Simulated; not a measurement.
All-electron atom: W59+ in [Ne] 3s1 3p3 3d1 (not the ground configuration).

Method: scalar-relativistic Kohn-Sham, r2SCAN, spin-polarised, spherical densities, finite nucleus; open shells are filled with parallel spins first (spin-orbit coupling, left out, can overturn this in heavy ions); meta-GGA in the generalised Kohn-Sham scheme; Fermi nuclear charge, rms radius 5.3658 fm; computed with a radial shooting solver on a logarithmic mesh with Libxc functionals.

Energy parts (hartree):
total: -12251.0006
kinetic: 13804.7827
electron-nucleus: -27091.8929
Hartree: 1199.4086
exchange-correlation: -163.2991

Orbitals (lengths in bohr, moments of r in powers of bohr; r(max) is where P^2 peaks):
orbital  occ.  eigenvalue (hartree)   r(max)
1s up       1             -2728.301  0.01145
1s down     1             -2727.503  0.01145
2s up       1             -606.3038  0.06527
2s down     1             -605.5929  0.06530
2p up       3             -552.0872  0.05347
2p down     3             -551.1491  0.05351
3s up       1             -243.2808   0.1761
3s down     0             -238.6912   0.1762
3p up       3             -227.0295   0.1722
3p down     0             -222.6812   0.1721
3d up       1             -212.3131   0.1372
3d down     0             -208.8532   0.1352

The highest occupied level is 3d up at -5777.3 eV. The configuration is held as typed, so some empty levels lie below it. Spin moment in Bohr magnetons: 5. The density falls to 0.001 e/bohr^3 at r = 0.56 bohr. The electron density at the nucleus is 1.494e+06 e/bohr^3 (large components only). Summed over all electrons, <r^2> = 0.2334 bohr^2, which gives a Langevin (diamagnetic) susceptibility term of -0.185 x 10^-6 cm^3/mol. The spin density at the nucleus is 23347 e/bohr^3 (1s -96, 2s 25, 3s 23418).

Run time: the calculation behind this needed 0.14 s (wall time) on one thread (processor not recorded).
